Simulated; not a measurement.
Input (CCSD(T)/def2-SVPD):

Input:
```yaml
crystal:
  periodic: [false, false, false]
  atoms:
    - {symbol: Ta, position_ang: [0.02997588, -0.02547137, 0.03885916]}
    - {symbol: F, position_ang: [1.79808358, -0.25356820, -0.55367668]}
    - {symbol: F, position_ang: [-1.03642662, -0.39363364, 1.54104889]}
    - {symbol: F, position_ang: [-1.00479466, 0.85380294, -1.30256319]}
basis:
  gaussian:
    orbitals: def2-SVPD
total_charge: -1
magnetization: {spin_polarized: true, initial_magnetization: 1}
correlation: {method: ccsd_t, electrons: outside_noble_gas}
```

Output:

```
Functional definition: HF
integrals: 0.23 GiB planned
983 factors; integrals over basis functions are off by at most 4.5e-4 eV
mean field: 0.45 GiB planned
mean field evaluation 1: about -9642.4658 eV, gradient 2.9e1 eV
mean field evaluation 2: about -9642.6092 eV, gradient 2.9e1 eV
mean field evaluation 4: about -9649.6981 eV, gradient 6.5e0 eV
mean field evaluation 8: about -9650.5964 eV, gradient 3.9e-1 eV
mean field evaluation 16: about -9650.6529 eV, gradient 7.7e-5 eV
mean field evaluation 32: about -9650.6671 eV, gradient 1.7e-6 eV
mean field evaluation 64: about -9650.6428 eV, gradient 2.9e-1 eV
mean field evaluation 96: about -9650.6412 eV, gradient 9.1e-1 eV
mean field evaluation 128: about -9650.0466 eV, gradient 2.0e-2 eV
mean field evaluation 160: about -9650.0827 eV, gradient 2.8e-2 eV
mean field evaluation 192: about -9650.6520 eV, gradient 1.0e0 eV
mean field evaluation 224: about -9650.6664 eV, gradient 7.3e-2 eV
mean field evaluation 256: about -9646.4911 eV, gradient 1.9e1 eV
mean field evaluation 288: about -9646.8864 eV, gradient 2.4e0 eV
mean field evaluation 320: about -9649.3776 eV, gradient 8.9e-3 eV
mean field evaluation 352: about -9645.7937 eV, gradient 7.9e0 eV
mean field evaluation 384: about -9650.0829 eV, gradient 7.7e-3 eV
mean field evaluation 416: about -9649.5489 eV, gradient 2.0e-2 eV
mean field evaluation 448: about -9649.3771 eV, gradient 8.0e-2 eV
mean field evaluation 480: about -9649.4057 eV, gradient 1.9e-3 eV
mean field evaluation 512: about -9648.8358 eV, gradient 2.7e-3 eV
mean field evaluation 544: about -9648.2907 eV, gradient 2.7e0 eV
mean field evaluation 576: about -9648.5040 eV, gradient 9.6e-1 eV
mean field evaluation 608: about -9647.8643 eV, gradient 4.8e-1 eV
mean field evaluation 640: about -9648.6841 eV, gradient 5.9e-2 eV
mean field evaluation 672: about -9648.6724 eV, gradient 3.9e-1 eV
mean field evaluation 704: about -9648.2704 eV, gradient 6.0e-1 eV
mean field evaluation 736: about -9648.2477 eV, gradient 8.2e-1 eV
mean field evaluation 768: about -9648.2977 eV, gradient 6.0e-3 eV
mean field evaluation 800: about -9648.0443 eV, gradient 4.9e-4 eV
mean field evaluation 832: about -9648.4219 eV, gradient 3.1e-2 eV
mean field evaluation 864: about -9647.5054 eV, gradient 4.2e0 eV
mean field evaluation 896: about -9647.5231 eV, gradient 3.6e-3 eV
mean field evaluation 928: about -9642.9477 eV, gradient 2.5e1 eV
mean field evaluation 960: about -9649.9704 eV, gradient 4.7e-1 eV
mean field evaluation 992: about -9649.2455 eV, gradient 1.7e-3 eV
mean field evaluation 1024: about -9649.3771 eV, gradient 1.4e-1 eV
mean field evaluation 1056: about -9648.9883 eV, gradient 2.1e-1 eV
mean field evaluation 1088: about -9649.1568 eV, gradient 2.8e-2 eV
mean field evaluation 1120: about -9646.7334 eV, gradient 5.0e-1 eV
mean field evaluation 1152: about -9646.1260 eV, gradient 1.1e1 eV
mean field evaluation 1184: about -9649.5464 eV, gradient 1.8e-6 eV
mean field evaluation 1216: about -9645.7490 eV, gradient 1.6e1 eV
mean field evaluation 1248: about -9649.3352 eV, gradient 8.1e-1 eV
mean field -9650.66705897 eV, -354.6554729600 hartree, gradient 2.5e-6 eV, S^2 0.949431; 32 other end points of the search recorded, 0 dependent functions left out
determinant -9650.66705897 eV, -354.6554729600 hartree, with singles and doubles -9670.57744830 eV, -355.3871662723 hartree
determinant -9650.08290885 eV, -354.6340058391 hartree, with singles and doubles -9669.85684863 eV, -355.3606847228 hartree
determinant -9650.04661680 eV, -354.6326721309 hartree, with singles and doubles -9669.90561136 eV, -355.3624767200 hartree
determinant -9649.55006361 eV, -354.6144241376 hartree, with singles and doubles -9669.41745836 eV, -355.3445374281 hartree
determinant -9649.54644383 eV, -354.6142911131 hartree, with singles and doubles -9669.44485020 eV, -355.3455440597 hartree
determinant -9649.40568481 eV, -354.6091183148 hartree, with singles and doubles -9668.79031520 eV, -355.3214903420 hartree
determinant -9649.37764094 eV, -354.6080877215 hartree, with singles and doubles -9668.79279130 eV, -355.3215813372 hartree
determinant -9649.24554082 eV, -354.6032331317 hartree, with singles and doubles -9668.72497102 eV, -355.3190889879 hartree
determinant -9649.15692881 eV, -354.5999767002 hartree, with singles and doubles -9668.43779231 eV, -355.3085353648 hartree
determinant -9648.83585052 eV, -354.5881772909 hartree, with singles and doubles -9668.34348592 eV, -355.3050696690 hartree
determinant -9648.63070591 eV, -354.5806383655 hartree, with singles and doubles -9667.93815063 eV, -355.2901738719 hartree
determinant -9648.42205954 eV, -354.5729707528 hartree, with singles and doubles -9668.27538251 eV, -355.3025669149 hartree
determinant -9648.29769031 eV, -354.5684002678 hartree, with singles and doubles -9667.99110633 eV, -355.2921199581 hartree
determinant -9648.25822206 eV, -354.5669498362 hartree, with singles and doubles -9667.99767319 eV, -355.2923612856 hartree
determinant -9648.04426701 eV, -354.5590871334 hartree, with singles and doubles -9667.33245633 eV, -355.2679150168 hartree
determinant -9647.85623472 eV, -354.5521770742 hartree, with singles and doubles -9667.88156662 eV, -355.2880944477 hartree
determinant -9647.52308329 eV, -354.5399339848 hartree, with singles and doubles -9667.17074029 eV, -355.2619720618 hartree
determinant -9650.65291498 eV, -354.6549531781 hartree, with singles and doubles -9670.59860219 eV, -355.3879436632 hartree
determinant -9650.66705897 eV, -354.6554729600 hartree, with singles and doubles -9670.59671519 eV, -355.3878743174 hartree
determinant -9650.65291498 eV, -354.6549531781 hartree, with singles and doubles -9670.60488655 eV, -355.3881746091 hartree
7 core orbitals not correlated
reference -9650.65291498 eV, -354.6549531781 hartree; 14, 13 occupied and 83, 84 virtual orbitals, 983 factors
second order -19.81808673 eV of doubles, -0.00000000 eV of singles
coupled cluster: 0.75 GiB planned
cycle   1  -19.95197519 eV  change   -3.6e-6 eV  update   4.8e-6
perturbative correction -0.59375124 eV, -0.0218199556 hartree
Total energy: -9671.19864141 eV, -355.4099946978 hartree
```

This state (charge -1, doublet) is run at the relaxed geometry of the species with charge 0 and multiplicity 3. The coupled-cluster reference (-9650.6529 eV, S^2 0.798) is a saddle point of unrestricted Hartree-Fock with respect to orbital rotations. It lies slightly above the Hartree-Fock minimum (-9650.6671 eV, S^2 0.949) but gives a slightly lower CCSD energy.
